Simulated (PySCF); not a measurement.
Isomers of C8H11N, mass 121.089 u with the commonest isotopes. Theory: PBE0-D3(BJ)/def2-SVP geometry optimisation, gas phase (PySCF). One conformer each, none proved a minimum here; rigid rotors.

Question: Order these by rotational constant B, largest first.
A. `[CH3:1][CH2:2][c:3]1[cH:4][cH:5][c:6]([NH2:7])[cH:8][cH:9]1` with C1–C2–C3–C4 88°
B. `[CH2:1]=[CH:2][C:3](=[CH2:4])/[CH:5]=[CH:6]/[CH:7]=[N:8]/[CH3:9]` with C1–C2–C3–C4 -154°, C2–C3–C5–C6 19°, C5–C6–C7–N8 -179°
C. `[CH3:1][CH:2]([CH3:3])[c:4]1[cH:5][cH:6][cH:7][cH:8][n:9]1` with C1–C2–C4–C5 118° (2-isopropylpyridine)
D. `[CH:1]#[C:2][C@@H:3]1[CH:4]=[CH:5][CH2:6][N:7]1[CH2:8][CH3:9]` with C6–N7–C8–C9 -164°, C2–C3–C4–C5 -130°, C4–C5–C6–N7 8°, C5–C6–N7–C8 -148°, C2–C3–N7–C6 135°
E. `[CH:1]#[C:2][CH:3]1[CH2:4][CH2:5][C:6](=[NH:7])[CH2:8][CH2:9]1` with C2–C3–C4–C5 -68°, C3–C4–C5–C6 -54°, C4–C5–C6–N7 -128°, C5–C6–C8–C9 -51°

Answer: D (1709 MHz), E (1212 MHz), C (1134 MHz), A (946.6 MHz), B (671.9 MHz).

Question: Order these by rotational constant C, largest first.
A. `[CH:1]#[C:2][C@@H:3]1[CH:4]=[CH:5][CH2:6][N:7]1[CH2:8][CH3:9]` with C6–N7–C8–C9 -164°, C2–C3–C4–C5 -130°, C4–C5–C6–N7 8°, C5–C6–N7–C8 -148°, C2–C3–N7–C6 135°
B. `[CH3:1][CH2:2][c:3]1[cH:4][cH:5][c:6]([NH2:7])[cH:8][cH:9]1` with C1–C2–C3–C4 88°
C. `[CH2:1]=[CH:2][C:3](=[CH2:4])/[CH:5]=[CH:6]/[CH:7]=[N:8]/[CH3:9]` with C1–C2–C3–C4 -154°, C2–C3–C5–C6 19°, C5–C6–C7–N8 -179°
D. `[CH3:1][CH:2]([CH3:3])[c:4]1[cH:5][cH:6][cH:7][cH:8][n:9]1` with C1–C2–C4–C5 118°
E. `[CH:1]#[C:2][CH:3]1[CH2:4][CH2:5][C:6](=[NH:7])[CH2:8][CH2:9]1` with C2–C3–C4–C5 -68°, C3–C4–C5–C6 -54°, C4–C5–C6–N7 -128°, C5–C6–C8–C9 -51°

Answer: E (1127 MHz), D (1043 MHz), A (1000 MHz), B (837.6 MHz), C (576.8 MHz).

Question: Order these by rotational constant A, largest first.
A. `[CH:1]#[C:2][C@@H:3]1[CH:4]=[CH:5][CH2:6][N:7]1[CH2:8][CH3:9]` with C6–N7–C8–C9 -164°, C2–C3–C4–C5 -130°, C4–C5–C6–N7 8°, C5–C6–N7–C8 -148°, C2–C3–N7–C6 135°
B. `[CH:1]#[C:2][CH:3]1[CH2:4][CH2:5][C:6](=[NH:7])[CH2:8][CH2:9]1` with C2–C3–C4–C5 -68°, C3–C4–C5–C6 -54°, C4–C5–C6–N7 -128°, C5–C6–C8–C9 -51°
C. `[CH3:1][CH:2]([CH3:3])[c:4]1[cH:5][cH:6][cH:7][cH:8][n:9]1` with C1–C2–C4–C5 118°
D. `[CH2:1]=[CH:2][C:3](=[CH2:4])/[CH:5]=[CH:6]/[CH:7]=[N:8]/[CH3:9]` with C1–C2–C3–C4 -154°, C2–C3–C5–C6 19°, C5–C6–C7–N8 -179°
E. `[CH3:1][CH2:2][c:3]1[cH:4][cH:5][c:6]([NH2:7])[cH:8][cH:9]1` with C1–C2–C3–C4 88°

Answer: E (4404 MHz), D (3709 MHz), C (3425 MHz), B (2903 MHz), A (2001 MHz).

```
            SMILES  point group  Ia (u·Å²)  Ib (u·Å²)  Ic (u·Å²)      κ  μa (D)  μb (D)  μc (D)
C#C[C@@H]1C=CCN1CC           C1     252.55     295.75     505.15   0.42    0.74    0.56    0.52
C=CC(=C)/C=C/C=N/C           C1     136.25     752.15     876.11  -0.94    0.44    1.20    0.49
     CCc1ccc(N)cc1           Cs     114.76     533.90     603.37  -0.94    1.51    0.01    0.68
     CC(C)c1ccccn1           Cs     147.58     445.80     484.62  -0.92    1.04    1.38    0.00
   C#CC1CCC(=N)CC1            –     174.08     417.06     448.61  -0.90    1.56    1.32    0.58
```

Run times: 5 timed runs behind this (PBE0-D3(BJ)/def2-SVP geometry optimisation; inputs of 20 atoms) took 42 s to 8 min of wall time each (median 2.1 min), on one thread of various AMD EPYC and Arm Neoverse processors (where recorded). Some hosts were shared, so the times are rough.
